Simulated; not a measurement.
Reactions of `C#[C][AlH][OH]`.

Computed with an electronic-structure code on PBE0-D4/def2-TZVP structures; ΔE is electronic, products minus reactants. CCSD(T)/CBS is the MP2 limit (def2-TZVPP, def2-QZVPP) plus CCSD(T) − MP2 in def2-TZVPP, frozen cores. This one scheme is used for every species, atoms too. DFT in def2-TZVPP. B3LYP here is the variant with VWN-RPA as its local correlation; programs differ in this. Open shells (•) are unrestricted, without spin–orbit coupling. Spin–orbit coupling would lower the free atoms: a little for Al, C, O. def2 core potentials past Kr. For Ge, I, Sn outer-core shells are correlated without core-valence functions, so the limit isn't a true one: a few kJ/mol of doubt a bond, and 10 to 20 or more in all where bonds break to atoms. Scalar relativity is left out up to krypton. One conformer a species, not always the lowest.

| reaction | CCSD(T)/CBS(def2) (kJ/mol) |
| --- | --- |
| `C#[C][AlH][OH]` + `O[SiH2][AlH][Cl]` → `C#[C][Al]([OH])[OH]` + `[SiH3][AlH][Cl]` | -66 |
| `C#[C][AlH][OH]` + HI → `[OH][AlH][I]` + `C#C` | -95 |
| `C#[C][AlH][OH]` + `N[SiH3]` → `[OH][AlH][NH][SiH3]` + `C#C` | -39 |
| `C#[C][AlH][OH]` + `CC` → `C#[C][AlH][CH2]C` + H₂O | 154 |
| `C#[C][AlH][OH]` + `BC1(C)CC1` → `C#[C][AlH][CH3]` + `BC1(O)CC1` | ? |
| `C#[C][AlH][OH]` + H₂ → `C#[C][AlH2]` + H₂O | 124 |
| `C#[C][AlH][OH]` + `F[SiH]1[O][GeH2]1` → `C#[C][AlH][F]` + `O[SiH]1[O][GeH2]1` | ? |
| `C#[C][AlH][OH]` → Al• + 2 C• + 3 H• + O• | 2819 |
| `C#[C][AlH][OH]` + `N#[C][Sn]([Cl])([Cl])[Cl]` → `N#[C][AlH][OH]` + `C#[C][Sn]([Cl])([Cl])[Cl]` | ? |
| `C#[C][AlH][OH]` + `CO[SiH3]` → `[OH][AlH][CH2]O[SiH3]` + `C#C` | 82 |

**Question.** Fill in the missing values. (An estimate is asked.)

**Answer.** Computed: `C#[C][AlH][OH]` + `BC1(C)CC1` → `C#[C][AlH][CH3]` + `BC1(O)CC1`: +186.1 kJ/mol; `C#[C][AlH][OH]` + `F[SiH]1[O][GeH2]1` → `C#[C][AlH][F]` + `O[SiH]1[O][GeH2]1`: -8.4 kJ/mol; `C#[C][AlH][OH]` + `N#[C][Sn]([Cl])([Cl])[Cl]` → `N#[C][AlH][OH]` + `C#[C][Sn]([Cl])([Cl])[Cl]`: -18.0 kJ/mol.

Largest T1 diagnostic: 0.018, for Al•.

Wall-clock times of runs on species here (2 to 14 atoms): PBE0-D4/def2-TZVPP single point (25 runs), 0.05 to 5.5 s each; MP2/def2-QZVPP single point (18 runs), 6 to 31 s each; PBE0-D4/def2-TZVP relaxation (25 runs), 0.15 to 91 s each; PBE0-D4/def2-TZVP vibrational analysis (20 runs), 0.15 s to 3.1 min each. They ran on 2 to 4 threads of various AMD EPYC, Arm Neoverse and Intel Xeon processors (where recorded). Some hosts were shared with other jobs. The program was a development build.
